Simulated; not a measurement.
Two structures of C2H7BS, singlet, reached by relaxing down either side of one saddle point (PBE0-D4/def2-TZVP). Energies are electronic, without zero-point energy. Computed with an electronic-structure code (basis: def2-TZVPP and def2-QZVPP); correlated methods freeze the cores. Extrapolation: Hartree–Fock as exp(−7.88 √X), correlation as X^−2.97. First:

```
11
angstrom
B -0.3944 0.1392 1.1479
C 0.5011 -0.1054 -0.1077
C -0.2557 -0.6594 -1.3148
S -0.2794 1.5371 2.2404
H 0.7029 2.2115 1.6145
H -1.2319 -0.6518 1.4770
H 1.2483 -0.8488 0.2119
H 1.0746 0.7843 -0.3878
H -0.7919 -1.5756 -1.0568
H -0.9940 0.0574 -1.6827
H 0.4204 -0.8883 -2.1418
```

Second:

```json
{"atom": "B1", "x (Å)": "-0.9898", "y (Å)": "0.0844", "z (Å)": "2.5054"}
{"atom": "C2", "x (Å)": "1.0258", "y (Å)": "0.0068", "z (Å)": "-0.5036"}
{"atom": "C3", "x (Å)": "-0.2193", "y (Å)": "-0.1532", "z (Å)": "-1.3579"}
{"atom": "S4", "x (Å)": "-1.9593", "y (Å)": "1.3249", "z (Å)": "2.2306"}
{"atom": "H5", "x (Å)": "0.9686", "y (Å)": "0.9039", "z (Å)": "0.1178"}
{"atom": "H6", "x (Å)": "-0.2806", "y (Å)": "-0.8291", "z (Å)": "2.7113"}
{"atom": "H7", "x (Å)": "1.1672", "y (Å)": "-0.8492", "z (Å)": "0.1619"}
{"atom": "H8", "x (Å)": "1.9250", "y (Å)": "0.0904", "z (Å)": "-1.1188"}
{"atom": "H9", "x (Å)": "-1.1194", "y (Å)": "-0.2231", "z (Å)": "-0.7427"}
{"atom": "H10", "x (Å)": "-0.3509", "y (Å)": "0.6982", "z (Å)": "-2.0297"}
{"atom": "H11", "x (Å)": "-0.1673", "y (Å)": "-1.0539", "z (Å)": "-1.9743"}
```

Which bonds change from the first to the second?

C₂H₇BS ([CH3][CH2][BH][SH]) → BHS ([BH][S]) + C₂H₆ (CC); bonds formed: C2–H5; bonds broken: B1–C2, S4–H5.

Give the saddle point's structure and its height above each. (An estimate is asked for; the value comes from the calculation.)

The calculation gives: 222.9 kJ/mol above the first and 177.3 kJ/mol above the second (CCSD(T) at an estimated basis limit (MP2 extrapolated from triple and quadruple zeta, plus CCSD(T) − MP2 in triple zeta)).
```
11
angstrom
B -0.4176 0.1708 1.3680
C 0.6389 -0.0211 -0.0386
C -0.2625 -0.4101 -1.1972
S -0.5241 1.7264 2.0847
H 0.3509 1.0521 0.7197
H -0.9171 -0.8959 1.5570
H 1.2448 -0.8385 0.3592
H 1.3683 0.7381 -0.3675
H -0.9467 -1.2109 -0.9128
H -0.8628 0.4421 -1.5230
H 0.3279 -0.7527 -2.0495
```

T1 diagnostic: at most 0.016.

Labels in which every atom is bracketed show which atoms are joined, not bond orders.

For scale, one of the runs: CCSD(T)/def2-TZVPP, 233 basis functions, launched by `dft run in.yaml --threads 4 --pin off --events-out ev --progress --plain --max-ram 9574MiB`. The run took 85 s on 4 CPU threads of an Arm Neoverse V1 (shared host), with 4.1 GiB of host memory at its peak.
